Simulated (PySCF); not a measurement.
morpholine (C4H9NO), singlet, geometry from GFN2-xTB, atoms displaced at random by about 0.08 Å a coordinate. Base run: PBE0/STO-3G, gradient (PySCF).

The PySCF input:
```python
from pyscf import gto, scf, dft

mol = gto.M(
    atom='''
C     1.22141109   -0.36273099   -0.38022216
C     0.10372740   -1.51111900    0.10782073
O    -1.03355768   -0.86877701   -0.21022656
C    -1.17783236    0.40782297    0.29234894
C    -0.28806753    1.51429418   -0.07128199
N     0.94887463    0.94227321    0.39829469
H     1.31477984   -0.31192385   -1.39222731
H     2.30708479   -0.83579281    0.06441459
H     0.09730720   -1.51362905    1.19005365
H     0.20354968   -2.25941859   -0.44020641
H    -1.25894777    0.23257438    1.39386792
H    -2.32570003    0.72182684    0.11051454
H    -0.44540763    2.37579720    0.43804856
H    -0.31232145    1.64464285   -1.22634984
H     1.66139446    1.57335543    0.17643809
''',
    basis='sto-3g',
    verbose=4,
)

mf = dft.RKS(mol)
mf.xc = 'pbe0'
mf.kernel()
g = mf.nuc_grad_method()
grad = g.kernel()
```

The coordinate followed is x of atom 4.

Variants of this job, named by their change:

```
change                                                  dE/dx (Eh/bohr)  net force (Eh/bohr)
------------------------------------------------------  ---------------  -------------------
base                                                           0.158695             0.000080
grids.level = 0; grid_response = on                            0.156243             0.000000
finite difference step (bohr) = 1e-4; conv_tol = 1e-11         0.158679                    -
finite difference step (bohr) = 0.05; conv_tol = 1e-11         0.158447                    -
density fitting = on; auxbasis_response = off                  0.158220             0.004246
grid_response = on                                             0.158679             0.000000
conv_tol = 1e-6                                                0.158697             0.000080
finite difference step (bohr) = 0.2; conv_tol = 1e-11          0.154930                    -
finite difference step (bohr) = 1e-3; conv_tol = 1e-11         0.158679                    -
grids.level = 0; grid_response = off                           0.157987             0.013182
grids.level = 1; grid_response = off                           0.158750             0.000516
finite difference step (bohr) = 0.01; conv_tol = 1e-11         0.158669                    -
```

The net force is zero for an exact gradient.
